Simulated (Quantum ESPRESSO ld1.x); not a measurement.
Results of a calculation; reference values are marked as such.
Md84+, configuration [Ne] 3s2 3p5 (the NIST ground configuration).

Level of theory: Dirac Kohn-Sham, relativistic LDA (MacDonald-Vosko exchange, VWN5 correlation), spin-unpolarised, spherical densities, point nucleus; open shells fill j = l - 1/2 first (ld1.x of Quantum ESPRESSO 7.5).

Energy parts (hartree):
| part | energy |
|---|---|
| total | -26252.63 |
| kinetic | 36507.07 |
| electron-nucleus | -64725.89 |
| Hartree | 2135.77 |
| exchange-correlation | -169.58 |

Orbitals (lengths in bohr, moments of r in powers of bohr; <r^-3> diverges for s and p1/2):
| orbital | occ. | eigenvalue (hartree) | <r^-3> | <r^4> | <1/r> |
|---|---|---|---|---|---|
| 1s1/2 | 2 | -5626.5954 | - | 1.183e-07 | 147.2 |
| 2s1/2 | 2 | -1321.5275 | - | 0.00001468 | 38.32 |
| 2p1/2 | 2 | -1289.8696 | - | 8.133e-06 | 37.99 |
| 2p3/2 | 4 | -1063.4920 | 50320 | 0.00001785 | 25.56 |
| 3s1/2 | 2 | -522.1368 | - | 0.0004241 | 14.67 |
| 3p1/2 | 2 | -510.6050 | - | 0.0003427 | 14.51 |
| 3p3/2 | 3 | -449.1207 | 15240 | 0.0005742 | 11.07 |

The highest occupied level is 3p3/2 at -12221.2 eV. Summed over all electrons, <r^2> = 0.1434 bohr^2, which gives a Langevin (diamagnetic) susceptibility term of -0.114 x 10^-6 cm^3/mol.

Run on one thread of a shared host, so times are rough (Intel(R) Xeon(R) Processor @ 2.60GHz): 0.59 s of CPU time, 0.62 s wall, 20 iterations on 2153 mesh points.
